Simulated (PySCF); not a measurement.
Radial density of At⁺ (astatine, charge +1)

LC-wPBE, [Xe] 4f14 5d10 6s2 6p3 6d1, high-spin 5D determinant (an excited configuration). Computed with PySCF 2.14 in x2c-TZVPPall with one added diffuse shell each of s, p, d, f type (12s8p7d4f, 99 functions), with scalar relativity by spin-free X2C-1e.

| r (bohr) | 4πr²ρ (e/bohr) | 4πr²(ρα − ρβ) |
| --- | --- | --- |
| 0.0120 | 119.6 | 0.0103 |
| 0.0202 | 105.5 | 0.0307 |
| 0.0340 | 143.4 | 0.0429 |
| 0.0573 | 153.6 | 0.0036 |
| 0.0963 | 132.4 | 0.0471 |
| 0.162 | 136.0 | 0.0245 |
| 0.273 | 95.04 | 0.1358 |
| 0.458 | 71.37 | -0.0008 |
| 0.771 | 29.70 | 0.3570 |
| 1.30 | 12.10 | 0.2655 |
| 2.18 | 3.543 | 1.8821 |
| 3.67 | 0.7162 | 0.6634 |
| 6.17 | 0.07928 | 0.0790 |
| 10.4 | 0.0002227 | 0.0002 |

Densities and radii are taken from the X2C orbitals without a picture-change correction, which distorts them close to the nucleus.

Spin-orbit coupling is strong in this species (close to jj coupling), so the high-spin LS determinant is a model state, not a physical level. The outer electron is Rydberg-like, and this basis confines it to a smaller radius and binds it less than a complete one would.
